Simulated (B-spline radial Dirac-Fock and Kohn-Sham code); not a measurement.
Lr⁸⁸⁺: scattering cross sections and density moments

System: Lr⁸⁸⁺, configuration [Ne] 3s2 3p3.

Input file task.json (cfg lists n, l and occupation; rrms is the nuclear radius in fm):

```json
{"items": [{
  "Z": 103,
  "q": 88,
  "cfg": [[1, 0, 2], [2, 0, 2], [2, 1, 6], [3, 0, 2], [3, 1, 3]],
  "A": 266,
  "rrms": 5.9465,
  "do": ["scatter"],
  "s": [0.0, 0.04, 0.05, 0.07, 0.09, 0.11, 0.13, 0.17, 0.21, 0.26, 0.32, 0.4, 0.5, 0.63, 0.78, 0.98, 1.22, 1.52, 1.9, 2.37, 2.96, 3.7, 4.61],
  "pz": [0, 0.1, 0.2, 0.3, 0.4, 0.5, 0.6, 0.8, 1.0, 1.2, 1.4, 1.6, 1.8, 2.0, 2.5, 3.0, 4.0, 5.0, 7.0, 10.0, 15.0, 20.0, 30.0, 40.0, 60.0, 100.0],
  "hv_scatter": [5000, 8047.8, 10000, 20000, 50000, 100000, 200000, 1000000]
}]}
```

Command: `python xray_run.py task.json out`

Model: configuration-average Dirac-Fock orbitals. Program: a radial B-spline solver.

```
Sum of ⟨r⟩                          : 0.9741 bohr
Sum of ⟨r²⟩                         : 0.1018 bohr²
Sum of ⟨1/r⟩                        : 639.57 per bohr
Langevin diamagnetic susceptibility : -0.0806 × 10⁻⁶ cm³/mol
Lamb shielding (α²/3)Σ⟨1/r⟩         : 11350 ppm
```

Coherent scattering is the Thomson cross section weighted by f₀², without anomalous dispersion; incoherent scattering is Klein-Nishina weighted by S. The Lamb formula is the non-relativistic shielding expression. Electron correlation is left out. A dash stands where the photon energy is too low for the impulse approximation behind that column.

```
hν (keV)  coherent (b)  incoherent (b)  incoherent per electron (b)
       5         148.5               –                            –
  8.0478         146.6               –                            –
      10         145.0               –                            –
      20         132.5               –                            –
      50         84.49               –                            –
     100         42.90           3.435                        0.229
     200         16.63           4.091                        0.273
    1000         1.089           2.960                        0.197
```

Incoherent scattering overtakes coherent scattering between 200 and 1000 keV.

Values without a named source are computed, but for edge energies of neutral atoms, which are taken from tables.
